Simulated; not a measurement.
Computed with an electronic-structure code on PBE0-D4/def2-TZVP structures; ΔE is electronic, products minus reactants. CBS: MP2 limit from def2 TZ/QZ plus the TZ coupled-cluster correction, frozen cores. This one scheme is used for every species. Functionals use def2-TZVPP. HSE06 is defined as in plane-wave codes. Elements past krypton have def2 core potentials. For Hf outer-core shells are correlated without core-valence functions, which leaves a few kJ/mol of doubt a bond. One conformer a species, not always the lowest.

Consider the redistribution: `[OH][Hf]([OH])([F])[F]` + `CC(C)[O][AlH][F]` → `CC(C)[O][Hf]([OH])([OH])[F]` + `[F][AlH][F]`.

`[OH][Hf]([OH])([F])[F]`:

```xyz
7

O    -0.812    0.670   -1.327
Hf    0.070    0.324    0.333
O     0.636   -1.495    0.481
F     1.598    1.469    0.479
F    -1.127    0.726    1.773
H    -1.232    0.721   -2.178
H     0.868   -2.416    0.439
```

`CC(C)[O][AlH][F]`:

Z-matrix (Å, degrees):
```
C
C 1 1.517
H 1 1.093 2 110.8
H 1 1.094 2 110.1 3 -119.5
H 1 1.093 2 111.0 3 120.2
C 2 1.515 1 112.1 3 59.8
O 2 1.410 1 111.0 3 -178.6
H 2 1.099 1 108.5 3 -60.0
H 6 1.091 2 110.5 1 179.3
H 6 1.093 2 110.2 1 59.7
H 6 1.093 2 110.8 1 -60.3
Al 7 1.670 2 140.6 1 41.6
F 12 1.650 7 120.9 2 3.3
H 12 1.563 7 120.0 2 -177.2
```

`CC(C)[O][Hf]([OH])([OH])[F]`:

Cartesian coordinates in Å:
```
C 1.099 -0.894 1.587
C 0.565 0.425 1.062
C 1.613 1.202 0.288
O -0.552 0.196 0.250
Hf -1.897 -0.326 -1.007
O -2.245 1.103 -2.250
O -1.346 -1.922 -1.932
F -3.512 -0.704 -0.029
H 0.324 -1.429 2.139
H 1.948 -0.730 2.255
H 1.429 -1.524 0.756
H 0.233 1.034 1.914
H 1.194 2.136 -0.092
H 2.467 1.441 0.925
H 1.970 0.612 -0.560
H -2.230 1.929 -2.719
H -1.061 -2.549 -2.588
```

`[F][AlH][F]`:

Cartesian coordinates in Å:
```
F -0.712 -0.292 -1.428
Al 0.018 -0.023 0.014
F -0.185 1.444 0.717
H 0.879 -1.129 0.697
```

```tsv
level	ΔE (kcal/mol)	difference from CCSD(T)/CBS
PBE-D4	0.3	2.9
B97M-V	0.0	2.6
PBE0-D4	-0.1	2.5
HSE06-D4	-0.2	2.4
BHLYP-D4	-0.7	1.9
ωB97M-V	-0.2	2.4
PBE0	0.0	2.6
HSE06	0.0	2.6
MP2/def2-SVP	-2.4	0.2
HF/def2-TZVPP	-0.7	1.9
CCSD(T)/CBS	-2.6	0
```

Largest T1 diagnostic among the species: 0.016.

In def2-TZVPP, CCSD(T) changes the Hartree–Fock value by −2.0 kcal/mol (the triples alone add −0.2 kcal/mol) and MP2 changes it by −2.8 kcal/mol. Leaving LDA and LC-ωPBE aside and taking each functional with its dispersion term where it has one, the values, not all of them listed here, spread over 2.1 kcal/mol, from PBE-QIDH to revPBE-D4.

CCSD(T)/CBS has its own doubt, a few kJ/mol and more with outer-core shells, so smaller differences from it don't rank the levels.

Wall-clock times of runs on species here (4 to 17 atoms): revPBE-D4/def2-TZVPP single point (4 runs), 1.3 to 3.3 s each on 2 to 4 threads, plus one NVIDIA H100 GPU for 2 of the runs; CCSD(T)/def2-SVP single point (4 runs), 0.97 to 7.5 s each on 2 to 4 threads, plus one NVIDIA H100 GPU for 2 of the runs; wB97M-V/def2-TZVPP single point (4 runs), 5.5 to 10 s each on 2 to 4 threads, plus one NVIDIA H100 GPU for 2 of the runs; PBE0-D4/def2-TZVP vibrational analysis (3 runs), 21 s to 1.9 min each on 2 to 4 threads, plus one NVIDIA H100 GPU for one of the runs. They ran on AMD EPYC 7R13 or Arm Neoverse V1 (where recorded). Some hosts and some GPUs were shared, so the times are rough. The program was a development build.
